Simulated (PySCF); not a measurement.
All values below come from PBE-D3(BJ)/def2-TZVPD // PBE0-D3(BJ)/def2-TZVPD (PySCF). Isolated molecules, 0 K electronic values unless said otherwise. 

Reference species (SMILES): `[BH2-]` (charge -1, multiplicity 3).

- highest occupied spin orbital: 2.80 eV

Changed species: `[BH-]C#N` (X = cyano, multiplicity 3; the reference has X = H, multiplicity 3).

**Question.** What does the change do to the highest occupied spin orbital?

**Answer.** the highest occupied spin orbital falls by 1.26 eV, to 1.54 eV. In both anions this level lies above zero: it is unbound with PBE and confined only by the finite basis, so the values and their shift depend on the basis set and are not electron detachment energies.
